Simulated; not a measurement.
Reactions of `CN=C(C)[SiH3]`.

Gas-phase electronic energies from the program, PBE0-D4/def2-TZVP geometries. CCSD(T)/CBS adds triple-zeta CCSD(T) − MP2 to the extrapolated MP2 energy (def2 sets, frozen cores). This one scheme is used for every species. Double bonds are as drawn, so ΔE can hold a change between cis and trans. DFT in def2-TZVPP. def2 core potentials past Kr. For Ga, Sn outer-core shells are correlated without core-valence functions, which leaves a few kJ/mol of doubt a bond. Scalar relativity is left out up to krypton. Each species was taken in one conformer, which may not be the lowest.

| reaction | CCSD(T)/CBS(def2) (eV) |
| --- | --- |
| `C/N=C(\C)[SiH3]` + `[OH][Ga]([SH])[SH]` → `C[O][Ga]([SH])[SH]` + `CC(=N)[SiH3]` | 0.31 |
| `C/N=C(\C)[SiH3]` + `NBO` → `OBN[SiH3]` + `C/C=N/C` | ? |
| `C/N=C(\C)[SiH3]` + `OB(O)[SiH3]` → `OB([SiH3])O[SiH3]` + `C/C=N/C` | -1.30 |
| `C/N=C(\C)[SiH3]` + `C[NH][SnH2][OH]` → `C[NH][SnH2][O]C` + `C/N=C\[SiH3]` | 0.79 |
| `C/N=C(\C)[SiH3]` + `[CH3][Ga]([F])[SH]` → `C[S][Ga]([CH3])[F]` + `CC(=N)[SiH3]` | ? |
| `C/N=C(\C)[SiH3]` + `NCS` → `NCS[SiH3]` + `C/C=N/C` | -0.83 |
| `C/N=C(\C)[SiH3]` → `CC(=N)C[SiH3]` | -0.62 |
| `C/N=C(\C)[SiH3]` → `C=CCN[SiH3]` | -0.56 |
| `C/N=C(\C)[SiH3]` + H₂S → `C/N=C(\C)S` + SiH₄ | 0.08 |
| `C/N=C(\C)[SiH3]` + `N=C(N)O` → `N=C(N)O[SiH3]` + `C/C=N/C` | ? |

Q: Fill in the missing values. (Estimate.)

A: the program gave: `C/N=C(\C)[SiH3]` + `NBO` → `OBN[SiH3]` + `C/C=N/C`: -0.74 eV; `C/N=C(\C)[SiH3]` + `[CH3][Ga]([F])[SH]` → `C[S][Ga]([CH3])[F]` + `CC(=N)[SiH3]`: -0.08 eV; `C/N=C(\C)[SiH3]` + `N=C(N)O` → `N=C(N)O[SiH3]` + `C/C=N/C`: -1.10 eV.

Largest T1 diagnostic: 0.014, for `OB([SiH3])O[SiH3]`.

Wall-clock times of runs on species here (3 to 14 atoms): PBE0-D4/def2-TZVPP single point (23 runs), 0.25 to 7 s each on 2 to 4 threads, plus one NVIDIA H100 GPU for one of the runs; PBE0-D4/def2-TZVP vibrational analysis (16 runs), 2.9 s to 4.2 min each on 2 to 4 threads. They ran on various AMD EPYC, Arm Neoverse and Intel Xeon processors (where recorded). Some hosts and some GPUs were shared, and the program was a development build.
